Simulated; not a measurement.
Values are calculated unless marked as measured or tabulated.
No IV, configuration [Rn] 5f13. Level of theory: Dirac Kohn-Sham, PBE, spin-unpolarised, spherical densities, point nucleus; open shells are shared between the two j in proportion to 2j + 1; speed of light set to 205.554 atomic units (1.5 times the physical value, a model run) (a radial shooting solver on a logarithmic mesh with Libxc functionals).

Radial electron density D(r) = 4 pi r^2 rho(r):

| r (bohr) | D(r) (e/bohr) |
|---|---|
| 0.0005691 | 6.424 |
| 0.0007651 | 10.32 |
| 0.001029 | 16.34 |
| 0.001372 | 25.11 |
| 0.001845 | 38.10 |
| 0.00248 | 55.92 |
| 0.003308 | 77.88 |
| 0.004447 | 103.3 |
| 0.005979 | 127.1 |
| 0.007975 | 142.0 |
| 0.01072 | 143.6 |
| 0.01441 | 135.1 |
| 0.01923 | 133.6 |
| 0.02585 | 155.6 |
| 0.03475 | 189.4 |
| 0.04635 | 194.5 |
| 0.06232 | 170.4 |
| 0.08378 | 176.8 |
| 0.1117 | 196.7 |
| 0.1502 | 155.9 |
| 0.202 | 135.8 |
| 0.2694 | 149.0 |
| 0.3622 | 89.53 |
| 0.487 | 53.84 |
| 0.6495 | 55.17 |
| 0.8733 | 34.93 |
| 1.174 | 18.76 |
| 1.566 | 9.881 |
| 2.105 | 3.162 |
| 2.831 | 0.4812 |
| 3.775 | 0.03079 |
| 5.076 | 0.0005131 |

D(r) has 5 maxima, at r = 0.00951, 0.0414, 0.109, 0.255, 0.595 bohr, and minima at 0.0173, 0.0697, 0.186, 0.491 bohr, inside which lie 1.96, 11.13, 30.85, 62.39 electrons.

The calculation behind this took 0.16 s of wall time on one thread (processor not recorded).
